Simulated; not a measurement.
Tl IX, configuration [Xe] 4f14 5d5.

All-electron calculation, non-relativistic Kohn-Sham, TPSS, spin-polarised, spherical densities, point nucleus; open shells are filled with parallel spins first (spin-orbit coupling, left out, can overturn this in heavy ions); meta-GGA in the generalised Kohn-Sham scheme; relativity is left out, which matters for an element this heavy. Program: a radial shooting solver on a logarithmic mesh with Libxc functionals.

Energy parts (hartree):
| part | energy |
|---|---|
| total | -18947.8642 |
| kinetic | 18943.6740 |
| electron-nucleus | -44770.9842 |
| Hartree | 7230.7205 |
| exchange-correlation | -351.2744 |

Orbitals (lengths in bohr, moments of r in powers of bohr; r(max) is where P^2 peaks):
| orbital | occ. | eigenvalue (hartree) | r(max) | <r> | <r^2> |
|---|---|---|---|---|---|
| 1s up | 1 | -2835.853 | 0.01240 | 0.01868 | 0.0004663 |
| 1s down | 1 | -2835.854 | 0.01240 | 0.01868 | 0.0004663 |
| 2s up | 1 | -480.0963 | 0.06734 | 0.07861 | 0.007240 |
| 2s down | 1 | -480.0713 | 0.06733 | 0.07861 | 0.007240 |
| 2p up | 3 | -462.1030 | 0.05223 | 0.06642 | 0.005339 |
| 2p down | 3 | -462.0846 | 0.05223 | 0.06642 | 0.005339 |
| 3s up | 1 | -117.2963 | 0.1836 | 0.1979 | 0.04459 |
| 3s down | 1 | -117.2892 | 0.1836 | 0.1979 | 0.04459 |
| 3p up | 3 | -108.7830 | 0.1726 | 0.1884 | 0.04101 |
| 3p down | 3 | -108.7745 | 0.1726 | 0.1884 | 0.04101 |
| 3d up | 5 | -92.96097 | 0.1355 | 0.1644 | 0.03151 |
| 3d down | 5 | -92.94317 | 0.1356 | 0.1644 | 0.03151 |
| 4s up | 1 | -29.18012 | 0.4079 | 0.4333 | 0.2113 |
| 4s down | 1 | -29.16571 | 0.4081 | 0.4333 | 0.2113 |
| 4p up | 3 | -25.45727 | 0.4067 | 0.4365 | 0.2160 |
| 4p down | 3 | -25.44050 | 0.4069 | 0.4365 | 0.2160 |
| 4d up | 5 | -18.61510 | 0.3982 | 0.4419 | 0.2250 |
| 4d down | 5 | -18.59177 | 0.3984 | 0.4417 | 0.2247 |
| 4f up | 7 | -9.39341 | 0.3530 | 0.4556 | 0.2478 |
| 4f down | 7 | -9.36090 | 0.3530 | 0.4540 | 0.2456 |
| 5s up | 1 | -8.26718 | 0.8875 | 0.9490 | 1.003 |
| 5s down | 1 | -8.08725 | 0.8820 | 0.9443 | 0.9947 |
| 5p up | 3 | -6.99446 | 0.9295 | 1.005 | 1.129 |
| 5p down | 3 | -6.80469 | 0.9237 | 1.002 | 1.124 |
| 5d up | 5 | -4.85663 | 1.042 | 1.159 | 1.515 |
| 5d down | 0 | -4.66274 | 1.041 | 1.165 | 1.534 |

The highest occupied level is 5d up at -132.16 eV. Summed over all electrons, <r^2> = 24.45 bohr^2, which gives a Langevin (diamagnetic) susceptibility term of -19.4 x 10^-6 cm^3/mol. The density falls to 0.001 e/bohr^3 at r = 2.54 bohr. For comparison, the ionisation energy in NIST's Atomic Spectra Database is 135 eV (theoretical). In exact Kohn-Sham theory the highest level is minus the ionisation energy, but local and semilocal functionals leave it too shallow, through self-interaction and a potential that decays too fast; potentials with the right tail come closer. Virial ratio -V/T = 2.00022. The spin density at the nucleus is -5.465 e/bohr^3 (1s -0.014, 2s -1.051, 3s -0.604, 4s 1.544, 5s -5.340). Spin moment in Bohr magnetons: 5. The electron density at the nucleus is 3.818e+05 e/bohr^3.

The calculation behind this took 0.19 s (wall time) on one thread (processor not recorded).
